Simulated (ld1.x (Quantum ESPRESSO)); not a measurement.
# La: TM pseudisation with LDA (PZ), scalar-relativistic reference atom.

lanthanum (La), norm-conserving Troullier–Martins (Kleinman–Bylander form), made with ld1.x (Quantum ESPRESSO) 7.5 (LDA (PZ), scalar-relativistic). Core [Kr] 4d10, reference 4f0 5s2 5p6 5d1 6s2 6p0. Waves: 5s (bound): rc 2.05 bohr; 5p (bound): rc 1.70 bohr; 4f (bound, empty): rc 1.15 bohr; 5d (bound): rc 2.30 bohr. Local part: the d channel. Core correction: none.

Occupied shells without a wave of their own: 6s. They enter only through the test configuration that unscreens the potential.

Does this generation succeed?

No. ld1.x (Quantum ESPRESSO) 7.5 stopped with "run_pseudo: Errors in PS-KS equation": the pseudo-atom solver did not find the valence states with the expected number of nodes, which is the usual sign of a ghost state. Before that it printed "Warning: n=2, l=0 expected 1 nodes, found 2".

Time and hardware: the calculation behind this lasted 1.1 s of wall time on one thread (processor not recorded).
